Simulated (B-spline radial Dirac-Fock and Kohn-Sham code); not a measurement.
Compton profile of No⁴⁸⁺

System: nobelium as No⁴⁸⁺, [Kr] 4d10 4f8.

Method: the impulse approximation on Dirac-Fock densities. Computed with a B-spline atomic structure program. pz is in atomic units of momentum; subshell profiles are per electron, for a selection of subshells; open shells are spread over both j values by their weights.

```
 pz   J total   J 3p3/2   J 4d5/2   J 4f5/2   J 4f7/2
  4     1.774    0.0325    0.0468    0.0352    0.0357
  5     1.671    0.0320    0.0450    0.0351    0.0355
  7     1.410    0.0299    0.0371    0.0337    0.0341
 10     1.001    0.0240    0.0192    0.0275    0.0275
 15    0.5596    0.0120   0.00380    0.0129    0.0126
 20    0.3430   0.00445   0.00249   0.00460   0.00437
 30    0.1485   0.00149   0.00151  0.000509  0.000461
 40   0.07384   0.00137  0.000495  6.63e-05  5.71e-05
 60   0.02491  0.000523  4.64e-05  2.24e-06  1.74e-06
100  0.006283  4.92e-05  1.04e-06    < 1e-6    < 1e-6
```

Question: What is the peak value J(0), and which subshell contributes most to it?

Answer: J(0) = 1.947. The 4d5/2 subshell gives the largest part, 15 %.

Mean momentum ⟨p⟩ by subshell (a.u.): 1s1/2 138, 2s1/2 48.9, 2p1/2 62.8, 2p3/2 46.7, 3s1/2 23.8, 3p1/2 28.2, 3p3/2 23.5, 3d3/2 28.1, 3d5/2 26.9, 4s1/2 13.4, 4p1/2 15.1, 4p3/2 13.3, 4d3/2 15.0, 4d5/2 14.5, 4f5/2 16.3, 4f7/2 16.1.
